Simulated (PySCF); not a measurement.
Species: C6H8O2SSi.
Atom-mapped SMILES: `[cH:1]1[cH:2][o:3][c:4]([C@@H:5]2[CH2:6][O:7][SiH2:8][S:9]2)[cH:10]1`

Structure used (GFN2-xTB), in Å, numbered top down from 1:
```
atom  x, y, z in Å
C1     2.7756    0.5330    0.1701
C2     1.7944    1.4034    0.5263
O3     0.5873    0.9174    0.1950
C4     0.7841   -0.2842   -0.3854
C5    -0.3957   -1.0669   -0.8245
C6    -1.3595   -0.2526   -1.6924
O7    -2.1332    0.6150   -0.9196
Si8   -2.4458    0.2185    0.6251
S9    -1.3414   -1.6248    0.6549
C10    2.1178   -0.5724   -0.4222
H11    3.8297    0.6531    0.3115
H12    1.8213    2.3651    0.9987
H13   -0.0634   -1.9642   -1.3460
H14   -0.7975    0.3474   -2.4157
H15   -2.0234   -0.9355   -2.2349
H16   -1.8813    1.2258    1.5015
H17   -3.8466   -0.1139    0.8011
H18    2.5687   -1.4580   -0.8199
```

Definitions: NICS(0) = −σiso at the ring centroid; NICS(1) = −σiso and NICS(1)zz = −σzz at ±1 Å along the ring normal z. Level: GIAO PBE0/pcSseg-1 (PySCF, non-relativistic, gas phase) on the GFN2-xTB geometry, one conformer.

Ring bond lengths (Å), with Mayer bond orders in brackets: C1–C2 1.359 (1.61), C2–O3 1.343 (1.08), O3–C4 1.349 (1.05), C4–C10 1.365 (1.57), C10–C1 1.416 (1.27); C5–C6 1.531 (0.98), C6–O7 1.396 (0.90), O7–Si8 1.625 (0.97), Si8–S9 2.149 (0.94), S9–C5 1.842 (1.03).

Q: What do the NICS probes read (ppm)?

A: 
| ring | type | NICS(0) | NICS(1), two faces | NICS(1)zz, two faces | rms pucker (Å) | centre to ring atoms, mean (Å) |
| --- | --- | --- | --- | --- | --- | --- |
| C1–C2–O3–C4–C10 | 5-membered ring with O; formal bonds all aromatic | -12.0 | -10.0 / -10.1 | -25.0 / -24.7 | 0.00 | 1.16 |
| C5–C6–O7–Si8–S9 | 5-membered ring with O, S and Si; formal bonds all single | -7.9 | -3.3 / -2.3 | -5.7 / -11.0 | 0.19 | 1.42 |

Q: What do they say, and how far can they be read as aromaticity?

A: 
- C1–C2–O3–C4–C10: mean NICS(1)zz -24.9 ppm, shielded, aromatic by this magnetic criterion (flat ring, no four-coordinate atom).
- C5–C6–O7–Si8–S9: mean NICS(1)zz -8.3 ppm, shielded. C5, C6, Si8 have four or more neighbours, and the NICS criterion for π rings isn't applied. The two faces differ by 5.3 ppm, so no symmetry operation interchanges them. NICS(0) lies 5 ppm below the mean NICS(1).

Q: How equal are the bonds by HOMA? HOMA = 1 − mean of α(R − Ropt)² over the ring bonds, with Krygowski's 1993 parameters (CC: Ropt 1.388 Å, α 257.7 Å⁻²; CO: Ropt 1.265 Å, α 157.38 Å⁻²).

A: 
- C1–C2–O3–C4–C10: HOMA 0.48; the largest term is that of O3–C4, α(R − Ropt)² = 1.11.

Q: Give the inner angles of the rings and the Hirshfeld charges of the ring atoms.

A: 
- C1–C2–O3–C4–C10: C1 105.9° (-0.089 e), C2 110.6° (+0.008 e), O3 107.3° (-0.040 e), C4 110.0° (+0.049 e), C10 106.1° (-0.092 e); sum 540.0° against 540° for a flat convex ring.
- C5–C6–O7–Si8–S9: C5 107.0° (-0.033 e), C6 111.4° (+0.002 e), O7 118.8° (-0.233 e), Si8 97.1° (+0.374 e), S9 89.6° (-0.121 e); sum 523.9° against 540° for a flat convex ring.

Timing: the PBE0/pcSseg-1 NMR shielding run behind this (18 atoms in its input) took 94 s of wall time on one thread of Arm Neoverse N1, with a peak memory of 1.1 GiB. The host was shared, so the time is rough.
